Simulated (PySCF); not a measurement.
Predicted microwave data (PBE0-D3(BJ)/def2-SVP geometry optimisation, gas phase (PySCF 2.14.0)) for one isomer of C8H6O:

```
Rotational constants : A = 3411, B = 1200, C = 887.5 MHz
Dipole components    : |μa| = 0.12 D, |μb| = 0.94 D, |μc| = 0.00 D
Inertial defect      : 0.00 u·Å²
κ                    : -0.75
```

Question: Which structure is it? (One computed conformer of each.)
A. `[CH:1]#[C:2]/[CH:3]=[CH:4]\[c:5]1[cH:6][cH:7][cH:8][o:9]1` with C3–C4–C5–C6 -1°
B. benzofuran (`c12c(cco2)cccc1`)
C. `c1cccc2cocc12`
D. `[CH:1]#[C:2][c:3]1[cH:4][cH:5][cH:6][c:7]([OH:8])[cH:9]1` with C6–C7–O8–H 180°

Answer: D. It is C#Cc1cccc(O)c1, an asymmetric top, point group Cs. The candidates at the same level (rigid rotor, commonest isotopes):

| SMILES | A (MHz) | B (MHz) | C (MHz) | μa (D) | μb (D) | μc (D) | Δ (u·Å²) | point group | rotor |
| --- | --- | --- | --- | --- | --- | --- | --- | --- | --- |
| c1ccc2cocc2c1 | 3955 | 1609 | 1144 | 0.26 | 0.00 | 0.00 | 0.00 | C2v | asymmetric top |
| C#Cc1cccc(O)c1 | 3411 | 1200 | 887.5 | 0.12 | 0.94 | 0.00 | 0.00 | Cs | asymmetric top |
| c1ccc2occc2c1 | 3932 | 1666 | 1170 | 0.33 | 0.61 | 0.00 | 0.00 | Cs | asymmetric top |
| C#C/C=C\c1ccco1 | 4033 | 1091 | 858.5 | 0.72 | 0.56 | 0.00 | 0.00 | Cs | asymmetric top |

`c1ccc2occc2c1` has B 39 % too high; `c1ccc2cocc2c1` has B 34 % too high; `C#C/C=C\c1ccco1` has A 18 % too high. In the right answer the mirror of this Cs structure is the ab plane, so μc vanishes by symmetry. No structure here is proved a minimum.

Run times: 4 timed runs behind this (PBE0-D3(BJ)/def2-SVP geometry optimisation; inputs of 15 atoms) needed 34 to 55 s of wall time each, on one thread of AMD EPYC 9R45 or Arm Neoverse V2 (where recorded). Some hosts were shared with other jobs.
